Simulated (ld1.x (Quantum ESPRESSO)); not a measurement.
**Am: TM pseudisation with LDA (PZ), scalar-relativistic reference atom.**

americium (Am), norm-conserving Troullier–Martins (Kleinman–Bylander form), made with ld1.x (Quantum ESPRESSO) 7.5 (LDA (PZ), scalar-relativistic). Core [Xe] 4f14 5d10 5f7, reference 6s2 6p6 6d0 7s1.75 7p0 (charge +0.25). Waves: 6s (bound): rc 2.00 bohr; 6d (bound, empty): rc 4.15 bohr; 6p (bound): rc 1.95 bohr. Local part: the p channel. Core correction: none.

Occupied shells without a wave of their own: 7s. They enter only through the test configuration that unscreens the potential.

Task: Does the generator finish with these settings?

Result: Yes, a potential is produced.

Task: Estimate the cutoffs (Ry, on a coarse ladder) from which the occupation-weighted sum of valence levels, in a spherical-Bessel basis at the reference potential, stays within 10 and 1 mRy of its value at 400 Ry.

Result: 45 Ry and 70 Ry.

Task: What does a ghost test show?

Result: No extra level below or beside the all-electron valence levels (s, d, p, f tested).

Its largest configuration-test error is -1036 meV (6s2 6p6 6d0 7s0 7p0), which is poor. 2 of 9 tests not solved or not reliable. Not counted: 6s2 6p6 6d0 7s0 7p1 (solver errors, printed error -3.0 eV); 6s2 6p6 6d0 7s0 7p2 (solver errors, printed error -8.6 eV).

The run behind this needed 3.2 s of wall time on one thread (processor not recorded).
